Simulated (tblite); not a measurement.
C₆H₆P (charge -1).
Bonds: C1–C2 (double), C2–C3, C3–C4 (aromatic), C4–C5 (aromatic), C5–C6 (aromatic), C6–P7 (aromatic), C3–P7 (aromatic). Hydrogens: H8, H9 on C1; H10 on C2; H11 on C4; H12 on C5; H13 on C6.
Bond orders are those of one Lewis drawing.

Computed with GFN2-xTB (tblite), gas phase: L-BFGS steps from a force-field or distance-geometry start until the largest atomic force falls under 0.01 eV/Å.

Step 21: E = -505.3876 eV
```
atom  x, y, z in Å  |  force x, y, z in eV/Å
C1     -2.4239    0.4050   -1.0052    0.011  -0.006   0.005
C2     -1.4903   -0.3769   -0.4557    0.004   0.010   0.001
C3     -0.1652   -0.0081   -0.0613    0.005   0.000   0.000
C4      0.7230   -0.9253    0.5074   -0.023  -0.011  -0.003
C5      1.9576   -0.3809    0.8240   -0.011   0.004  -0.006
C6      2.0375    0.9640    0.5027   -0.009   0.022  -0.010
P7      0.5807    1.5933   -0.2024   -0.032  -0.025  -0.005
H8     -2.2208    1.4453   -1.2026   -0.017  -0.022   0.001
H9     -3.4043    0.0306   -1.2689    0.020   0.040  -0.005
H10    -1.7365   -1.4251   -0.2726   -0.005   0.011  -0.004
H11     0.4527   -1.9615    0.6775    0.018  -0.038   0.017
H12     2.7725   -0.9394    1.2727    0.011   0.000   0.003
H13     2.9124    1.5795    0.6666    0.027   0.015   0.007
```

Step 22: E = -505.3879 eV
```
atom  x, y, z in Å  |  force x, y, z in eV/Å
C1     -2.4229    0.4053   -1.0048    0.016  -0.005   0.006
C2     -1.4911   -0.3787   -0.4554    0.008   0.013   0.000
C3     -0.1661   -0.0104   -0.0608    0.012   0.013   0.000
C4      0.7232   -0.9268    0.5080   -0.037   0.001  -0.012
C5      1.9567   -0.3798    0.8234   -0.007   0.000  -0.003
C6      2.0356    0.9650    0.5019   -0.012   0.017  -0.011
P7      0.5781    1.5924   -0.2029   -0.036  -0.039  -0.003
H8     -2.2146    1.4449   -1.2002   -0.023  -0.014  -0.003
H9     -3.4045    0.0358   -1.2706    0.024   0.034  -0.001
H10    -1.7364   -1.4266   -0.2724   -0.018  -0.001  -0.005
H11     0.4549   -1.9636    0.6790    0.017  -0.029   0.014
H12     2.7718   -0.9372    1.2717    0.030  -0.009   0.013
H13     2.9108    1.5801    0.6655    0.027   0.021   0.006
```

**Question.** Estimate the geometry and energy of step 23. (The exact step hangs on the optimiser's Hessian estimate; all steps are aligned on step 22, rigid shifts and turns removed.)

**Answer.** E = -505.3881 eV, largest force 0.044 eV/Å
```
atom  x, y, z in Å  |  force x, y, z in eV/Å
C1     -2.4216    0.4056   -1.0043    0.016   0.000   0.004
C2     -1.4919   -0.3806   -0.4550    0.007   0.008   0.000
C3     -0.1670   -0.0127   -0.0604    0.013   0.013   0.001
C4      0.7231   -0.9283    0.5085   -0.031   0.008  -0.011
C5      1.9557   -0.3786    0.8227    0.003  -0.007   0.002
C6      2.0337    0.9662    0.5008   -0.010   0.008  -0.008
P7      0.5747    1.5911   -0.2035   -0.027  -0.035  -0.001
H8     -2.2086    1.4442   -1.1978   -0.024   0.003  -0.007
H9     -3.4044    0.0418   -1.2725    0.020   0.019   0.001
H10    -1.7369   -1.4282   -0.2724   -0.028  -0.011  -0.006
H11     0.4576   -1.9662    0.6808    0.015  -0.012   0.008
H12     2.7715   -0.9350    1.2709    0.034  -0.010   0.014
H13     2.9096    1.5810    0.6645    0.011   0.017   0.001
```

The energy changes by -0.0002 eV. The first-order estimate −F·Δx gives -0.0004 eV and the mean of the old and new forces, exact on a quadratic surface, -0.0002 eV. The step makes an angle of 75° with the force vector and moves no atom by more than 0.007 Å.

The cost below is that of the whole relaxation. Hardware: one thread, Intel Xeon Platinum 8488C (x86_64), shared host with 192 logical CPUs at a one-minute load of 14. Cost: 0.16 s wall.
